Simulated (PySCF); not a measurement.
Bonds: Cu1-N2 1.863 Å, Cu1-N8 1.863 Å, N2-C3 1.154 Å, C3-C4 1.443 Å, N8-C9 1.154 Å, C9-C10 1.443 Å. C4 carries H5, H6, H7; C10 carries H11, H12, H13.

Total charge +1.

Geometry: PBE0-D3(BJ)/def2-SVP; GIAO shifts from PySCF, gas phase, non-relativistic, averaged over equivalent atoms.

At PBE/pcSseg-1 (pcSseg-2 on Cu) (205 basis functions, 43 s wall time on 1 thread of an Intel Xeon 6975P-C, shared host):
```csv
atoms,δ (ppm)
N2/N8,206.4
C3/C9,121.5
C4/C10,0.7
H5/H6/H7/H11/H12/H13,2.55
```

References, each an isolated molecule treated in the same way: NH3 for ¹⁵N (265.06 ppm); ¹³C (180.03 ppm), ¹H (31.20 ppm) against TMS.

Question: Predict the values at B3LYP/pcSseg-1 (pcSseg-2 on Cu) on the same geometry.

Answer: 
```tsv
atoms	δ at B3LYP/pcSseg-1 (pcSseg-2 on Cu)	change
N2/N8	212.3	+5.9
C3/C9	126.9	+5.4
C4/C10	0.5	-0.2
H5/H6/H7/H11/H12/H13	2.57	+0.02
```

Referencing at the same level of theory: NH3 for ¹⁵N (σ = 263.54 ppm); ¹³C (σ = 179.24 ppm) and ¹H (σ = 31.38 ppm) against TMS.

The largest change is at N2/N8 (nitrogen bonded to C, Cu). Cost: 205 basis functions, 23 s wall time on 1 thread of an Intel Xeon 6975P-C, shared host.

Experimental scales use liquid or dissolved standards, which lie at an offset from isolated NH3 (liquid NH3: subtract about 20 ppm). Unscaled 15N shifts of sp2 nitrogen come out 20 to 40 ppm too high even then.
